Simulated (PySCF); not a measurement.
**Configurations of ThS**

Unrestricted PBE0; basis Th ANO-RCC-VDZP, S ANO-RCC-VDZP; spin-free X2C with a Gaussian nucleus; PySCF 2.14. The search starts from ions with several 5f fillings and holds each by maximum overlap.

The lowest solution has 2Ms+1 = 1, about 0.2 5f electrons, near 2.37 Å.

The lowest solution of each spin and filling, followed along the bond (rough minima from three points):

| 2Ms+1 | 5f population | ⟨S²⟩ at the start | R at minimum (Å) | Te (eV) |
| --- | --- | --- | --- | --- |
| 1 | 0.24 | 0.00 | 2.37 | 0.00 |
| 3 | 0.24 | 2.01 | 2.40 | 0.16 |

Solutions at the starting distance of 2.369 Å, counted from the lowest; the search is not exhaustive:

```json
{"2Ms+1": "1", "5f population": "0.24", "E (eV)": "0.00", "⟨S²⟩": "0.00", "⟨Lz²⟩": "0.0", "μ (D)": "-4.63"}
{"2Ms+1": "3", "5f population": "0.24", "E (eV)": "0.16", "⟨S²⟩": "2.01", "⟨Lz²⟩": "4.0", "μ (D)": "-5.93"}
{"2Ms+1": "1", "5f population": "0.24", "E (eV)": "0.75", "⟨S²⟩": "1.00", "⟨Lz²⟩": "4.0", "μ (D)": "-5.56"}
{"2Ms+1": "3", "5f population": "0.36", "E (eV)": "1.06", "⟨S²⟩": "2.01", "⟨Lz²⟩": "1.0", "μ (D)": "-4.24"}
{"2Ms+1": "1", "5f population": "0.38", "E (eV)": "1.26", "⟨S²⟩": "1.01", "⟨Lz²⟩": "1.4", "μ (D)": "-4.75"}
{"2Ms+1": "1", "5f population": "0.95", "E (eV)": "3.67", "⟨S²⟩": "1.01", "⟨Lz²⟩": "0.8", "μ (D)": "-6.40"}
{"2Ms+1": "3", "5f population": "1.17", "E (eV)": "3.89", "⟨S²⟩": "2.03", "⟨Lz²⟩": "4.0", "μ (D)": "-6.52"}
{"2Ms+1": "1", "5f population": "1.18", "E (eV)": "4.10", "⟨S²⟩": "1.01", "⟨Lz²⟩": "4.0", "μ (D)": "-6.44"}
```

Partly filled real f orbitals mix terms, so no term symbols are given. A population far from a whole number shows f orbitals mixing with d and ligand orbitals, not a clean configuration. A positive dipole means Th(−)S(+).

These are scalar-relativistic numbers at best; spin–orbit coupling would shift them, the dissociation energy most. Counting both spins, an empty level lies below a filled one in some of these solutions, because spin and occupation are held.

Timing: a run of the PySCF calculation behind this (2 atoms in its input) needed 4.1 min on 2 threads of Intel Xeon 6975P-C (Granite Rapids). The host was shared with other jobs, which can slow a run.
